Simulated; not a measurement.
Species: neutral uranium. Configuration: [Rn] 5f3 7s2 7d1 (not the ground configuration). All-electron calculation, Dirac Kohn-Sham, PBEsol, spin-unpolarised, spherical densities, finite nucleus; open shells are shared between the two j in proportion to 2j + 1; Fermi nuclear charge, rms radius 5.8571 fm. Program: a radial shooting solver on a logarithmic mesh with Libxc functionals.

X-ray form factor f0, the Fourier transform of the density (f0(0) = 92):

sin(theta)/lambda (1/angstrom)  f0 (electrons)
0.05                                    89.523
0.1                                     85.933
0.15                                    81.547
0.2                                     77.072
0.25                                    72.745
0.3                                     68.657
0.4                                     61.421
0.5                                     55.386
0.6                                     50.245
0.8                                     41.869
1                                       35.451
1.25                                    29.255
1.5                                     24.355
2                                       17.733

Cost: the calculation behind this took 0.34 s (wall time) on one thread (processor not recorded).
